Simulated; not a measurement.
Reactions of `[CH3][InH][CH2]Br`.

Isolated molecules relaxed with PBE0-D4/def2-TZVP; ΔE leaves out vibrations. CBS: MP2 limit from def2 TZ/QZ plus the TZ coupled-cluster correction, frozen cores. This one scheme is used for every species. Double bonds are as drawn, so ΔE can hold a change between cis and trans. Elements past krypton have def2 core potentials. For Br, I, In outer-core shells are correlated without core-valence functions, which leaves a few kJ/mol of doubt a bond. Scalar relativity is left out up to krypton. One conformer a species, not always the lowest. Close contacts that the SMILES don't draw, and that count in the energies: Br···In 3.07 Å in `[CH3][InH][CH2]Br`.

```json
{"reaction": "`[CH3][InH][CH2]Br` + H₂ → `[CH3][InH][CH3]` + HBr", "CCSD(T)/CBS(def2) (kcal/mol)": "-15.4"}
{"reaction": "`[CH3][InH][CH2]Br` + `F/C=C/Br` → `[CH3][InH]/[CH]=C\\F` + `BrCBr`", "CCSD(T)/CBS(def2) (kcal/mol)": "-2.1"}
{"reaction": "`[CH3][InH][CH2]Br` + `B[SiH2]C` → `[CH3][InH][CH3]` + `B[SiH2]CBr`", "CCSD(T)/CBS(def2) (kcal/mol)": "3.6"}
{"reaction": "`[CH3][InH][CH2]Br` + HI → `BrCI` + `[CH3][InH2]`", "CCSD(T)/CBS(def2) (kcal/mol)": "?"}
{"reaction": "`[CH3][InH][CH2]Br` + H₂S → `[CH3][InH][SH]` + `CBr`", "CCSD(T)/CBS(def2) (kcal/mol)": "-27.3"}
```

Fill in the missing values. (An estimate is asked.)

The program gave: `[CH3][InH][CH2]Br` + HI → `BrCI` + `[CH3][InH2]`: +12.7 kcal/mol.

Largest T1 diagnostic: 0.013, for `[CH3][InH][SH]`.

Wall times of runs on species here (2 to 11 atoms): PBE0-D4/def2-TZVP relaxation (15 runs), 0.15 s to 2.5 min each; PBE0-D4/def2-TZVP vibrational analysis (13 runs), 0.15 s to 3.4 min each. They ran on 2 to 4 threads of various AMD EPYC and Arm Neoverse processors (where recorded). Some hosts were shared, so the times are rough. The program was a development build.
